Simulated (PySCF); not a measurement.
Record of a relaxation.

C9H9FO2.
Bonds: C1–C2, C2–O3, O3–C4, C4–O5 (double), C4–C6, C6–C7 (aromatic), C7–C8 (aromatic), C8–C9 (aromatic), C9–C10 (aromatic), C10–F11, C10–C12 (aromatic), C6–C12 (aromatic). Hydrogens: H13, H14, H15 on C1; H16, H17 on C2; H18 on C7; H19 on C8; H20 on C9; H21 on C12.

Computed by this run: PySCF, PBE0-D3(BJ)/def2-SVP geometry optimisation, gas phase; density fitting, grid level 1; the optimiser is geomeTRIC in internal coordinates, started from a GFN2-xTB structure with every atom displaced at random (about 0.01 Å). 4 of its 14 geometries are shown. The frame can shift and turn from step to step; on so coarse a grid that alone can change the energy by a few meV, and forces under 0.02 eV/Å are noise.

Step 0: E = -16261.3746 eV, largest atomic force 2.711 eV/Å
```
atom  x, y, z in Å  |  force x, y, z in eV/Å
C1      3.641    0.829   -0.458   -2.499   0.840  -0.181
C2      2.739   -0.388   -0.439    0.259   0.716   0.209
O3      1.375    0.021   -0.216    1.911   0.705  -0.127
C4      0.518   -0.949   -0.157   -2.518  -1.003   0.083
O5      0.749   -2.128   -0.299    0.369   0.324   0.049
C6     -0.892   -0.430    0.090    1.269  -0.332  -0.066
C7     -1.927   -1.349    0.172   -0.131   0.429  -0.005
C8     -3.212   -0.901    0.396   -0.971  -0.336   0.285
C9     -3.488    0.451    0.573   -0.366  -0.106  -0.157
C10    -2.433    1.336    0.481    0.028   1.095   0.147
F11    -2.689    2.652    0.627    0.210  -0.543  -0.064
C12    -1.127    0.927    0.250   -1.065  -0.319   0.035
H13     3.525    1.390    0.477    0.286  -0.054   0.226
H14     3.284    1.527   -1.248    0.355  -0.285   0.118
H15     4.649    0.556   -0.636    1.403  -0.339  -0.177
H16     3.045   -1.058    0.368   -0.096  -0.371   0.087
H17     2.794   -0.915   -1.390   -0.056  -0.385  -0.259
H18    -1.726   -2.391    0.056    0.294  -0.865  -0.131
H19    -4.041   -1.623    0.464    0.238   0.170  -0.055
H20    -4.509    0.821    0.738    0.270  -0.054   0.016
H21    -0.347    1.645    0.175    0.808   0.714  -0.034
```

Step 4: E = -16261.5624 eV, largest atomic force 0.082 eV/Å
```
atom  x, y, z in Å  |  force x, y, z in eV/Å
C1      3.501    0.930   -0.909   -0.029   0.011   0.018
C2      2.701   -0.332   -0.717    0.030   0.010   0.009
O3      1.395    0.035   -0.278   -0.020  -0.018  -0.044
C4      0.481   -0.939   -0.250    0.004   0.082  -0.003
O5      0.718   -2.081   -0.550   -0.006  -0.077   0.017
C6     -0.856   -0.445    0.186   -0.009   0.016   0.006
C7     -1.893   -1.373    0.321    0.005   0.014   0.000
C8     -3.154   -0.943    0.722   -0.007  -0.019  -0.012
C9     -3.392    0.405    0.984   -0.014   0.041   0.009
C10    -2.348    1.313    0.839    0.033  -0.012  -0.015
F11    -2.566    2.605    1.081   -0.030  -0.030   0.002
C12    -1.081    0.910    0.446    0.020   0.003   0.015
H13     3.498    1.536    0.010    0.013  -0.011  -0.002
H14     3.089    1.542   -1.725   -0.010   0.004   0.017
H15     4.543    0.684   -1.153    0.019  -0.010  -0.026
H16     3.157   -0.995    0.036   -0.022   0.000   0.012
H17     2.614   -0.919   -1.645    0.015  -0.004  -0.003
H18    -1.685   -2.422    0.105    0.001  -0.009   0.003
H19    -3.968   -1.664    0.832    0.000   0.003   0.003
H20    -4.373    0.768    1.297    0.001  -0.007  -0.001
H21    -0.280    1.641    0.343    0.007   0.013  -0.004
```

Step 9: E = -16261.5676 eV, largest atomic force 0.076 eV/Å
```
atom  x, y, z in Å  |  force x, y, z in eV/Å
C1      3.534    0.885   -0.857    0.005  -0.003  -0.003
C2      2.690   -0.358   -0.743   -0.013  -0.001   0.007
O3      1.379    0.037   -0.346    0.031   0.022  -0.017
C4      0.476   -0.939   -0.227   -0.010  -0.056   0.050
O5      0.723   -2.102   -0.427   -0.003   0.027  -0.022
C6     -0.861   -0.428    0.185   -0.005   0.005  -0.010
C7     -1.898   -1.353    0.341    0.001   0.008   0.007
C8     -3.162   -0.915    0.723    0.001   0.001   0.001
C9     -3.401    0.441    0.949   -0.013   0.017   0.005
C10    -2.357    1.345    0.787    0.020  -0.016  -0.006
F11    -2.578    2.640    0.999   -0.015  -0.010   0.002
C12    -1.087    0.933    0.409    0.007   0.003  -0.014
H13     3.594    1.409    0.108   -0.001   0.000   0.001
H14     3.113    1.578   -1.600    0.002   0.000  -0.001
H15     4.554    0.621   -1.170   -0.005   0.000   0.004
H16     3.090   -1.066    0.001    0.001  -0.002  -0.001
H17     2.624   -0.905   -1.697    0.002   0.002  -0.002
H18    -1.686   -2.408    0.158   -0.003   0.002  -0.001
H19    -3.976   -1.632    0.848   -0.001   0.002   0.000
H20    -4.383    0.810    1.248   -0.003   0.000  -0.001
H21    -0.287    1.664    0.288    0.001  -0.002   0.001
```

Step 13: E = -16261.5677 eV, largest atomic force under 0.02 eV/Å
```
atom  x, y, z in Å  |  force x, y, z in eV/Å
C1      3.546    0.864   -0.829   -0.003   0.001   0.001
C2      2.688   -0.371   -0.744    0.007   0.000  -0.001
O3      1.379    0.029   -0.345   -0.007  -0.006   0.000
C4      0.469   -0.942   -0.233    0.009   0.013   0.009
O5      0.709   -2.104   -0.443   -0.003  -0.008  -0.004
C6     -0.866   -0.423    0.178    0.000  -0.001  -0.003
C7     -1.904   -1.344    0.350   -0.003   0.006   0.002
C8     -3.166   -0.899    0.731   -0.005  -0.005   0.000
C9     -3.401    0.459    0.941    0.003   0.001  -0.001
C10    -2.355    1.359    0.763    0.000   0.002   0.000
F11    -2.576    2.657    0.960    0.000  -0.002   0.000
C12    -1.088    0.941    0.385    0.001  -0.001  -0.001
H13     3.605    1.369    0.146   -0.001   0.000   0.000
H14     3.138    1.575   -1.562    0.002  -0.002   0.000
H15     4.565    0.594   -1.140    0.002  -0.002   0.002
H16     3.077   -1.098   -0.012   -0.001  -0.002   0.000
H17     2.621   -0.898   -1.709   -0.001   0.001   0.001
H18    -1.695   -2.401    0.178   -0.001   0.001   0.000
H19    -3.980   -1.613    0.868   -0.001   0.001   0.000
H20    -4.382    0.835    1.239    0.001   0.000  -0.001
H21    -0.286    1.668    0.254    0.001   0.001   0.000
```

**Question.** Summarise the path.

**Answer.** The energy falls by 4.45 kcal/mol from step 0 to step 13; nine tenths of that is first reached at step 3. It rises by more than 0.2 meV at step 2. The largest force goes from 2.711 to under 0.02 eV/Å. Among the bonds C1–H15 changes most, from 1.059 to 1.100 Å; the atoms move by 0.025 Å rms after alignment.

**Question.** Follow the three bonds and two angles with the largest change from start to end.

**Answer.** 
```json
{"step": "0", "E above end (kcal/mol)": "4.45", "largest force (eV/Å)": "2.711", "C1–H15 (Å)": "1.059", "O3–C4 (Å)": "1.296", "C4–C6 (Å)": "1.522", "H13–C1–H14 (°)": "104.5", "H13–C1–H15 (°)": "112.1"}
{"step": "1", "E above end (kcal/mol)": "0.73", "largest force (eV/Å)": "1.027", "C1–H15 (Å)": "1.111", "O3–C4 (Å)": "1.353", "C4–C6 (Å)": "1.482", "H13–C1–H14 (°)": "108.5", "H13–C1–H15 (°)": "108.0"}
{"step": "2", "E above end (kcal/mol)": "0.93", "largest force (eV/Å)": "0.781", "C1–H15 (Å)": "1.101", "O3–C4 (Å)": "1.344", "C4–C6 (Å)": "1.485", "H13–C1–H14 (°)": "108.4", "H13–C1–H15 (°)": "108.0"}
{"step": "3", "E above end (kcal/mol)": "0.37", "largest force (eV/Å)": "0.462", "C1–H15 (Å)": "1.101", "O3–C4 (Å)": "1.342", "C4–C6 (Å)": "1.487", "H13–C1–H14 (°)": "108.4", "H13–C1–H15 (°)": "108.0"}
{"step": "4", "E above end (kcal/mol)": "0.12", "largest force (eV/Å)": "0.082", "C1–H15 (Å)": "1.099", "O3–C4 (Å)": "1.336", "C4–C6 (Å)": "1.490", "H13–C1–H14 (°)": "108.3", "H13–C1–H15 (°)": "108.1"}
{"step": "5", "E above end (kcal/mol)": "0.10", "largest force (eV/Å)": "0.093", "C1–H15 (Å)": "1.099", "O3–C4 (Å)": "1.335", "C4–C6 (Å)": "1.491", "H13–C1–H14 (°)": "108.2", "H13–C1–H15 (°)": "108.2"}
{"step": "6", "E above end (kcal/mol)": "0.05", "largest force (eV/Å)": "0.085", "C1–H15 (Å)": "1.099", "O3–C4 (Å)": "1.334", "C4–C6 (Å)": "1.491", "H13–C1–H14 (°)": "108.2", "H13–C1–H15 (°)": "108.2"}
{"step": "7", "E above end (kcal/mol)": "0.02", "largest force (eV/Å)": "0.168", "C1–H15 (Å)": "1.100", "O3–C4 (Å)": "1.333", "C4–C6 (Å)": "1.490", "H13–C1–H14 (°)": "108.2", "H13–C1–H15 (°)": "108.3"}
{"step": "8", "E above end (kcal/mol)": "0.02", "largest force (eV/Å)": "0.137", "C1–H15 (Å)": "1.100", "O3–C4 (Å)": "1.333", "C4–C6 (Å)": "1.489", "H13–C1–H14 (°)": "108.3", "H13–C1–H15 (°)": "108.3"}
{"step": "9", "E above end (kcal/mol)": "0.00", "largest force (eV/Å)": "0.076", "C1–H15 (Å)": "1.100", "O3–C4 (Å)": "1.334", "C4–C6 (Å)": "1.490", "H13–C1–H14 (°)": "108.3", "H13–C1–H15 (°)": "108.3"}
{"step": "10", "E above end (kcal/mol)": "0.00", "largest force (eV/Å)": "0.035", "C1–H15 (Å)": "1.100", "O3–C4 (Å)": "1.335", "C4–C6 (Å)": "1.490", "H13–C1–H14 (°)": "108.3", "H13–C1–H15 (°)": "108.3"}
{"step": "11", "E above end (kcal/mol)": "0.00", "largest force (eV/Å)": "0.046", "C1–H15 (Å)": "1.100", "O3–C4 (Å)": "1.336", "C4–C6 (Å)": "1.490", "H13–C1–H14 (°)": "108.3", "H13–C1–H15 (°)": "108.3"}
{"step": "12", "E above end (kcal/mol)": "0.00", "largest force (eV/Å)": "0.030", "C1–H15 (Å)": "1.100", "O3–C4 (Å)": "1.336", "C4–C6 (Å)": "1.490", "H13–C1–H14 (°)": "108.3", "H13–C1–H15 (°)": "108.3"}
{"step": "13", "E above end (kcal/mol)": "0.00", "largest force (eV/Å)": "under 0.02", "C1–H15 (Å)": "1.100", "O3–C4 (Å)": "1.335", "C4–C6 (Å)": "1.490", "H13–C1–H14 (°)": "108.3", "H13–C1–H15 (°)": "108.3"}
```

What follows is the cost of the whole optimisation. The run took 8.4 min wall, 18 min CPU on 2 threads, AMD EPYC (x86_64), shared host with 64 logical CPUs at a one-minute load of 60, and the process peaked at 1.3 GiB of memory.
